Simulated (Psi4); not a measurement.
C2H3O, doublet, at a GFN2-xTB geometry.

The Psi4 input:
```
memory 2 GB

molecule mol {
0 2
  C    -0.982806   -0.640317    0.009182
  C     0.008928    0.456806    0.003562
  H    -0.514694   -1.629554   -0.005653
  H    -1.602347   -0.538696    0.898221
  H    -1.628027   -0.524487   -0.859623
  O     1.198543    0.474226   -0.013676
}

set basis def2-svp
set reference uks
set scf_type pk
set puream true
set d_convergence 1e-8
set dft_radial_points 99
set dft_spherical_points 590

energy('b3lyp5')
print_variables()
```

Task: What does this run give for the number of basis functions, <S^2>, nuclear repulsion energy?

Result: 
```
Property                        Value
-------------------------  ----------
number of basis functions          57
<S^2>                           0.752
nuclear repulsion energy   63.0125 Eh
```

<S^2> belongs to the state on which the SCF converged, which isn't shown to be the lowest. The other two values follow from the basis set and the geometry alone.

Task: Roughly what does it cost on one core?

Result: about 13 core-seconds (a rough figure).
